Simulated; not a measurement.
Results at the PBE0-D4/def2-TZVP geometry: HOMO–LUMO gap (B3LYP/def2-TZVPP) 6.01 eV; size of the dipole moment (B3LYP/def2-TZVPP) 2.04 D; size of the dipole moment (ωB97M-V/def2-TZVPP) 1.93 D.

(1) Which molecule gave them?
A. `C[SiH2][O][ZnH]`
B. `CC1=C[CH]1[SnH3]`
C. `FC1=NB[Se]1`
D. `FC1(F)O[SiH2][SiH2]1`

## Answers

(1) B. The others give `C[SiH2][O][ZnH]`: 7.09, 1.20, 1.22; `FC1(F)O[SiH2][SiH2]1`: 7.21, 3.39, 3.43; `FC1=NB[Se]1`: 4.60, 1.42, 1.43.

B3LYP here is the variant with VWN-RPA as its local correlation; programs differ in this.

Wall times of runs on species here: PBE0-D4/def2-TZVP vibrational analysis (2 runs), 2.1 to 2.3 min each. They ran on 2 threads of AMD EPYC 7R13 or Arm Neoverse V1, plus one NVIDIA H100 GPU for one of the runs. Shared hosts and GPUs; development build.
